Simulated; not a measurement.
The structure below was handed to an optimiser as a first guess. [SiCl2]+, multiplicity 4.

```xyz
3

Si     0.0060    -0.0158     0.8729
Cl     1.0361     1.2261    -0.4016
Cl    -1.0421    -1.2102    -0.4712
```
Charge +1, spin multiplicity 4.

**Question.** Does this structure survive relaxation with PBE0/def2-TZVP, unrestricted, and what comes out?

**Answer.** After 6 energy evaluations the energy has fallen by 3.72 kcal/mol and the intended bonds are there, in a shape that is bent, 83°. The end point (C2v): minimum.

Final distances Si1–Cl2 2.086 Å, Si1–Cl3 2.086 Å; angles at Si1 83°.

At this level the state lies 97.0 kcal/mol above the end found at multiplicity 2. At the end point <S²> = 3.76. Bonds are judged by distance (1.2 times the sum of covalent radii, 1.32 for bridging hydrogen, 1.5 where pieces are held stiffly; atoms across a flat four-ring of two O, N, S or halogen bridges, and doubly bridged s-block atoms, are not joined).
